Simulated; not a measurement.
Species: Md28+. Configuration: [Xe] 4f14 5d5.

All-electron calculation, scalar-relativistic Kohn-Sham, exchange-only LDA, spin-polarised, spherical densities, point nucleus; open shells are filled with parallel spins first (spin-orbit coupling, left out, can overturn this in heavy ions). Program: a radial shooting solver on a logarithmic mesh with Libxc functionals.

Energy parts (hartree):
total: -35311.9178
kinetic: 43735.9607
electron-nucleus: -89319.5477
Hartree: 10774.9255
exchange: -503.2564

Orbitals (lengths in bohr, moments of r in powers of bohr; r(max) is where P^2 peaks):
| orbital | occ. | eigenvalue (hartree) | <r> | r(max) | <r^2> |
|---|---|---|---|---|---|
| 1s up | 1 | -5415.580 | 0.01177 | 0.006747 | 0.0001978 |
| 1s down | 1 | -5415.577 | 0.01177 | 0.006747 | 0.0001978 |
| 2s up | 1 | -1073.895 | 0.04941 | 0.04145 | 0.002919 |
| 2s down | 1 | -1073.831 | 0.04940 | 0.04145 | 0.002919 |
| 2p up | 3 | -862.5521 | 0.04752 | 0.03661 | 0.002775 |
| 2p down | 3 | -862.4931 | 0.04752 | 0.03661 | 0.002775 |
| 3s up | 1 | -299.8721 | 0.1279 | 0.1183 | 0.01876 |
| 3s down | 1 | -299.8345 | 0.1279 | 0.1183 | 0.01876 |
| 3p up | 3 | -242.4946 | 0.1345 | 0.1237 | 0.02103 |
| 3p down | 3 | -242.4554 | 0.1345 | 0.1237 | 0.02103 |
| 3d up | 5 | -200.3507 | 0.1230 | 0.1016 | 0.01766 |
| 3d down | 5 | -200.2973 | 0.1230 | 0.1016 | 0.01766 |
| 4s up | 1 | -100.4253 | 0.2734 | 0.2617 | 0.08433 |
| 4s down | 1 | -100.3595 | 0.2734 | 0.2617 | 0.08431 |
| 4p up | 3 | -81.66941 | 0.2987 | 0.2846 | 0.1012 |
| 4p down | 3 | -81.60256 | 0.2986 | 0.2846 | 0.1011 |
| 4d up | 5 | -65.55732 | 0.3075 | 0.2865 | 0.1085 |
| 4d down | 5 | -65.47959 | 0.3073 | 0.2865 | 0.1083 |
| 4f up | 7 | -49.46679 | 0.2946 | 0.2432 | 0.1003 |
| 4f down | 7 | -49.38882 | 0.2942 | 0.2432 | 0.09995 |
| 5s up | 1 | -43.02585 | 0.5342 | 0.5225 | 0.3180 |
| 5s down | 1 | -42.74765 | 0.5327 | 0.5212 | 0.3164 |
| 5p up | 3 | -36.47793 | 0.5913 | 0.5792 | 0.3905 |
| 5p down | 3 | -36.16169 | 0.5902 | 0.5778 | 0.3893 |
| 5d up | 5 | -30.29245 | 0.6420 | 0.6258 | 0.4630 |
| 5d down | 0 | -29.96349 | 0.6415 | 0.6244 | 0.4626 |

The highest occupied level is 5d up at -824.30 eV. The density falls to 0.001 e/bohr^3 at r = 1.49 bohr. Summed over all electrons, <r^2> = 8.914 bohr^2, which gives a Langevin (diamagnetic) susceptibility term of -7.06 x 10^-6 cm^3/mol.

Cost: the calculation behind this took 0.28 s on one thread (processor not recorded).
